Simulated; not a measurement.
`N[SiH2]CO` + `N[SiH](S)Cl` → `N[SiH2]S[SiH](N)Cl` + CH₃OH  (ligand exchange at the Si–C bond)

Computed with an electronic-structure code on PBE0-D4/def2-TZVP structures; ΔE is electronic, products minus reactants. CCSD(T)/CBS is the MP2 limit (def2-TZVPP, def2-QZVPP) plus CCSD(T) − MP2 in def2-TZVPP, frozen cores. This one scheme is used for every species. DFT in def2-TZVPP. B3LYP here is the variant with VWN-RPA as its local correlation; programs differ in this. Each species was taken in one conformer, which may not be the lowest.

```json
{"level": "PBE-D4", "ΔE (kJ/mol)": "-86.3", "difference from CCSD(T)/CBS": "2.8"}
{"level": "r2SCAN-D4", "ΔE (kJ/mol)": "-89.1", "difference from CCSD(T)/CBS": "0.0"}
{"level": "PBE0-D4", "ΔE (kJ/mol)": "-90.6", "difference from CCSD(T)/CBS": "-1.5"}
{"level": "B3LYP-D4", "ΔE (kJ/mol)": "-89.4", "difference from CCSD(T)/CBS": "-0.3"}
{"level": "ωB97X-V", "ΔE (kJ/mol)": "-86.0", "difference from CCSD(T)/CBS": "3.1"}
{"level": "ωB97M-V", "ΔE (kJ/mol)": "-86.7", "difference from CCSD(T)/CBS": "2.4"}
{"level": "B2PLYP", "ΔE (kJ/mol)": "-83.1", "difference from CCSD(T)/CBS": "6.0"}
{"level": "PBE", "ΔE (kJ/mol)": "-77.9", "difference from CCSD(T)/CBS": "11.2"}
{"level": "r2SCAN", "ΔE (kJ/mol)": "-86.6", "difference from CCSD(T)/CBS": "2.5"}
{"level": "PBE0", "ΔE (kJ/mol)": "-82.6", "difference from CCSD(T)/CBS": "6.5"}
{"level": "B3LYP", "ΔE (kJ/mol)": "-75.9", "difference from CCSD(T)/CBS": "13.2"}
{"level": "HF/def2-TZVPP", "ΔE (kJ/mol)": "-85.9", "difference from CCSD(T)/CBS": "3.2"}
{"level": "MP2/def2-TZVPP", "ΔE (kJ/mol)": "-94.6", "difference from CCSD(T)/CBS": "-5.5"}
{"level": "SCS-MP2/def2-TZVPP", "ΔE (kJ/mol)": "-90.6", "difference from CCSD(T)/CBS": "-1.5"}
{"level": "CCSD/def2-TZVPP", "ΔE (kJ/mol)": "-85.4", "difference from CCSD(T)/CBS": "3.7"}
{"level": "CCSD(T)/def2-TZVPP", "ΔE (kJ/mol)": "-87.2", "difference from CCSD(T)/CBS": "1.9"}
{"level": "HF/def2-QZVPP", "ΔE (kJ/mol)": "-85.3", "difference from CCSD(T)/CBS": "3.8"}
{"level": "MP2/def2-QZVPP", "ΔE (kJ/mol)": "-95.5", "difference from CCSD(T)/CBS": "-6.4"}
{"level": "SCS-MP2/def2-QZVPP", "ΔE (kJ/mol)": "-91.4", "difference from CCSD(T)/CBS": "-2.3"}
{"level": "HF/CBS(def2)", "ΔE (kJ/mol)": "-85.2", "difference from CCSD(T)/CBS": "3.9"}
{"level": "MP2/CBS(def2)", "ΔE (kJ/mol)": "-96.5", "difference from CCSD(T)/CBS": "-7.4"}
{"level": "CCSD/CBS(def2)", "ΔE (kJ/mol)": "-87.4", "difference from CCSD(T)/CBS": "1.7"}
{"level": "CCSD(T)/CBS", "ΔE (kJ/mol)": "-89.1", "difference from CCSD(T)/CBS": "0"}
```

Largest T1 diagnostic among the species: 0.011.

From PBE to PBE0 (25 % exact exchange), in def2-TZVPP and without D4, ΔE moves by −4.8 kJ/mol. The D4 term adds −13.5 kJ/mol with B3LYP and −7.9 kJ/mol with PBE0; it sums over pairs of atoms, weighted by their polarisabilities, and B3LYP, whose exchange is more repulsive, gets the larger term.

CCSD(T)/CBS has its own doubt, a few kJ/mol and more with outer-core shells, so smaller differences from it don't rank the levels.

Wall times of runs on species here (6 to 13 atoms): PBE-D4/def2-TZVPP single point (4 runs), 1.4 to 3.8 s each on 2 threads, plus one NVIDIA H100 GPU for one of the runs; r2SCAN-D4/def2-TZVPP single point (4 runs), 2.6 to 7.5 s each on 2 threads, plus one NVIDIA H100 GPU for one of the runs; wB97X-V/def2-TZVPP single point (4 runs), 4 to 12 s each on 2 threads, plus one NVIDIA H100 GPU for one of the runs; MP2/def2-QZVPP single point (3 runs), 7 to 33 s each on 2 threads, plus one NVIDIA H100 GPU for one of the runs; CCSD(T)/def2-TZVPP single point (4 runs), 6.5 s to 7.9 min each on 2 threads, plus one NVIDIA H100 GPU for one of the runs; PBE0-D4/def2-TZVP vibrational analysis (3 runs), 29 s to 3.1 min each on 2 threads. They ran on various AMD EPYC and Arm Neoverse processors (where recorded). Some hosts and some GPUs were shared, and the program was a development build.
